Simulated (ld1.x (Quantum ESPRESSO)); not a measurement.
Scattering properties, ultrasoft potential for Nb (Z = 41)

```
Element                 : Nb
Generator               : ld1.x (Quantum ESPRESSO) 7.5
Type                    : ultrasoft
Functional              : LDA (PZ)
Relativity              : scalar-relativistic
Frozen core             : [Kr]
Valence charge          : 5
Reference configuration : 4d5 5s0 5p0
Partial waves           : 5s (bound, empty): rcut 2.85, rcutus 3.10 bohr; 5s channel at 0.1 Ry: rcut 2.85, rcutus 3.10 bohr; 5p (bound, empty): rcut 3.85, rcutus 4.60 bohr; 5p channel at 1.55 Ry: rcut 3.85, rcutus 4.60 bohr; 4d (bound): rcut 2.65, rcutus 2.85 bohr; 4d channel at 0.7 Ry: rcut 2.65, rcutus 2.85 bohr
Local potential         : all-electron potential smoothed inside 2.70 bohr (lloc = -2)
Core correction         : none
Augmentation charge     : built from norm-conserving waves at rcut, not smoothed further
```

The phase is arctan(r·u′/u) with u = r·R(r), unwrapped; energies in Ry, scanned from -2 to 5 Ry. A pole is an energy at which the radial function vanishes at the test radius. The pseudo phase is shifted by a multiple of π to meet the all-electron one at the reference energy, and phase errors are pseudo minus all-electron; the curves can meet again beyond the range given. Levels narrower than the energy grid can be missing from the lists of poles.

```csv
channel,radius (bohr),reference energy (Ry),"poles, all-electron","poles, pseudo",unbroken range about the reference energy with phases within 0.05 rad,phase error 1 Ry above the reference energy (rad)
s,4.98,-0.27,"-0.06, 1.94","-0.06, 1.97, 3.77",below 3.0,+0.011
p,4.98,-0.07,"0.37, 2.49","0.43, 1.88, 3.54",below 0.6,+0.150
d,4.98,-0.15,"-0.11, 1.25, 3.58","-0.11, 0.35, 1.70",below 0.2,-2.857
```

A Bessel basis up to 400 Ry misses an occupied level by 0.15 Ry, so cutoffs and ghosts were not judged.

Phases in the s channel:

```csv
E (Ry),all-electron,pseudo
-2.00,1.418,1.418
-1.76,1.405,1.405
-1.52,1.389,1.389
-1.28,1.367,1.367
-1.04,1.334,1.334
-0.80,1.273,1.273
-0.56,1.106,1.106
-0.32,-0.537,-0.537
-0.08,-1.550,-1.550
0.16,-1.718,-1.718
0.40,-1.867,-1.867
0.64,-2.228,-2.223
0.88,-3.705,-3.685
1.12,-4.396,-4.389
1.36,-4.567,-4.563
1.60,-4.646,-4.642
1.84,-4.696,-4.691
2.08,-4.735,-4.730
2.32,-4.773,-4.766
2.56,-4.816,-4.806
2.80,-4.881,-4.861
3.04,-5.013,-4.967
3.28,-5.541,-5.355
3.52,-7.226,-7.314
3.76,-7.604,-7.836
4.00,-7.713,-10.512
4.24,-7.767,-10.826
4.48,-7.800,-10.896
4.72,-7.825,-10.933
4.96,-7.845,-10.958
```

The run behind this took 3 s of wall time on one thread (processor not recorded).
